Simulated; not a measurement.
A nudged elastic band was laid between two geometries of Cl2F3HW + ClH (9 atoms, charge 0, multiplicity 1).

The calculation used RKS BHLYP-D4/def2-SVP.

- movable images: 9
- climbing image: yes
- spring: 5.0 eV/Å²
- optimiser: quadratic models (default)
- start path: through a guess of the saddle point
- force threshold: 0.05 eV/Å
- iteration limit: 52
- end points: relaxed

Initial state:

```xyz
9
Properties=species:S:1:pos:R:3
W -0.158 0.228 -0.345
H -0.745 0.544 1.183
F 1.563 0.635 -0.877
Cl -0.417 2.489 -0.500
F -1.988 0.222 -0.624
F 0.645 -1.002 0.790
Cl -0.278 -1.486 -1.885
Cl 1.814 1.377 2.462
H 2.043 0.118 2.401
```

Final state:

```xyz
9
Properties=species:S:1:pos:R:3
W 0.361 0.571 -0.543
H -0.154 -0.795 3.065
F 1.895 0.593 -1.556
Cl -0.407 2.443 -1.576
F -1.156 0.483 0.490
F 0.978 -0.951 0.304
Cl -0.625 -0.788 -2.093
Cl 1.413 1.800 1.072
H 0.176 -0.232 3.442
```

Q: Which bonds break or form, and what moves?

A: Bonds broken: W1–H2, Cl8–H9. Bonds formed: W1–Cl8, H2–H9. Cl2F3HW + ClH becomes Cl3F3W + H2.

Q: Give the energies along the band, and the barrier.

A: It converged. The highest image is number 5 of 0 to 10, 2.16 eV above the first end and 2.82 eV above the last; the last end lies 0.66 eV below the first. The profile has 2 maxima (images 2, 5) with wells between them (image 3): this band takes more than one step, which may be the mechanism or a detour left from its start path. A structure lower than the last end lies on the path between it and the top, so the climb from that side starts below the end, which may itself be a saddle point or a shallow side well. Neighbouring images differ by up to 2.1 eV, so the band resolves the path poorly. A vibrational analysis at the climbing image gives one clearly imaginary mode, 513i cm⁻¹: a first-order saddle point. The orbitals stay closed-shell, which can raise the energy where a bond breaks towards radicals; this wasn't checked here.

| image | path coordinate (Å) | energy (eV) | W1–H2 (Å) | Cl8–H9 (Å) | W1–Cl8 (Å) |
| --- | --- | --- | --- | --- | --- |
| 0 | 0.00 | 0.00 | 1.67 | 1.28 | 3.62 |
| 1 | 2.34 | 0.03 | 1.67 | 1.28 | 3.72 |
| 2 | 4.68 | 0.21 | 1.69 | 1.28 | 4.61 |
| 3 | 7.03 | 0.03 | 1.66 | 1.28 | 4.11 |
| 4 | 9.37 | 0.11 | 1.67 | 1.28 | 4.18 |
| 5 | 11.72 | 2.16 | 2.02 | 1.96 | 3.66 |
| 6 | 13.29 | 2.08 | 2.31 | 3.54 | 3.94 |
| 7 | 14.86 | 0.86 | 2.35 | 2.40 | 2.57 |
| 8 | 16.44 | -0.46 | 3.34 | 2.60 | 2.29 |
| 9 | 18.01 | -0.67 | 3.97 | 3.86 | 2.28 |
| 10 | 19.58 | -0.66 | 3.89 | 3.36 | 2.29 |

Q: What is the geometry of the highest image?

A: 
```xyz
9
Properties=species:S:1:pos:R:3
W 0.118 -0.047 -0.283
H 0.449 -0.010 1.705
F 1.926 -0.288 -0.203
Cl 0.426 2.137 -0.567
F -1.557 0.277 0.366
F -0.090 -1.834 0.218
Cl -0.324 -0.623 -2.416
Cl 0.936 2.719 1.977
H 0.596 0.793 1.806
```

The band took 49 iterations and of the order of 90 core-minutes.

The run took 23 min on 4 threads of AMD EPYC 7B13 (Zen 3) (shared host), peak memory 0.52 GiB.
